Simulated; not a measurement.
Values are calculated unless marked as measured or tabulated.
Task: The mean radii <r> (bohr) of the occupied orbitals of an atom or ion are listed with their occupations. Level of theory: Dirac Kohn-Sham, HCTH/407, spin-unpolarised, spherical densities, finite nucleus; Fermi nuclear charge, rms radius of each element as measured or else 0.836 A^(1/3) + 0.57 fm (a radial shooting solver on a logarithmic mesh with Libxc functionals).

| orbital | occ. | <r> |
|---|---|---|
| 1s1/2 | 2 | 0.01411 |
| 2s1/2 | 2 | 0.05820 |
| 2p1/2 | 2 | 0.04721 |
| 2p3/2 | 4 | 0.05701 |
| 3s1/2 | 2 | 0.1461 |
| 3p1/2 | 2 | 0.1367 |
| 3p3/2 | 4 | 0.1522 |
| 3d3/2 | 4 | 0.1303 |
| 3d5/2 | 1 | 0.1349 |

Name the element and its charge. Open shells, if any, fill j = l - 1/2 first.

Result: Z = 90, thorium, charge +67: Th67+ in [Ar] 3d5. The 1s radius gives Z: for a bare nucleus <r> = (2 gamma + 1)/(2Z) with gamma = sqrt(1 - (Z/c)^2), 0.01393 bohr for Z = 90, and screening makes it slightly larger (0.01411 here). The occupations add up to 23, and the charge is Z minus that.

The run behind this took 0.06 s of wall time on one thread (processor not recorded).
